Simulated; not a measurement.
Reactions of `N[CH2][Al]([OH])[OH]`.

Program: an electronic-structure code. Geometries: PBE0-D4/def2-TZVP. ΔE: electronic, gas phase. CCSD(T)/CBS is the MP2 limit (def2-TZVPP, def2-QZVPP) plus CCSD(T) − MP2 in def2-TZVPP, frozen cores. This one scheme is used for every species. Open shells (•) are unrestricted, without spin–orbit coupling. One conformer a species, not always the lowest.

(1) Order these by ΔE at CCSD(T)/CBS, lowest first. (An estimate is asked.)
A. `N[CH2][Al]([OH])[OH]` → `[CH2]` (triplet) + `[NH2][Al]([OH])[OH]`
B. `N[CH2][Al]([OH])[OH]` + CH₃OH → `C[O][Al]([OH])[OH]` + CH₃NH₂
C. `N[CH2][Al]([OH])[OH]` + CH₄ → `C[CH2][Al]([OH])[OH]` + NH₃
D. `N[CH2][Al]([OH])[OH]` + NH₃ → `[NH2][Al]([OH])[OH]` + CH₃NH₂
E. `N[CH2][Al]([OH])[OH]` + `BN` → `[OH][AlH][OH]` + `NBCN`
F. `N[CH2][Al]([OH])[OH]` + `N=CO` → `N=COCN` + `[OH][AlH][OH]`
G. `N[CH2][Al]([OH])[OH]` + `C#CN[SiH3]` → `C#[C][Al]([OH])[OH]` + `NCN[SiH3]`
H. `N[CH2][Al]([OH])[OH]` → `[OH][Al][OH]`• + `[CH2]N`•

Largest T1 diagnostic: 0.016, for `[CH2]N`•.

Answers

(1) B (-35.9 kcal/mol), D (-25.2 kcal/mol), G (-20.2 kcal/mol), C (-10.4 kcal/mol), E (-2.3 kcal/mol), F (+13.4 kcal/mol), A (+68.3 kcal/mol), H (+71.8 kcal/mol).

Wall-clock times of runs on species here (3 to 12 atoms): PBE0-D4/def2-TZVPP single point (19 runs), 0.25 to 3.4 s each; PBE0-D4/def2-TZVP vibrational analysis (16 runs), 1.7 s to 2.8 min each. They ran on 2 to 4 threads of various AMD EPYC, Arm Neoverse and Intel Xeon processors (where recorded). Some hosts were shared, so the times are rough. The program was a development build.
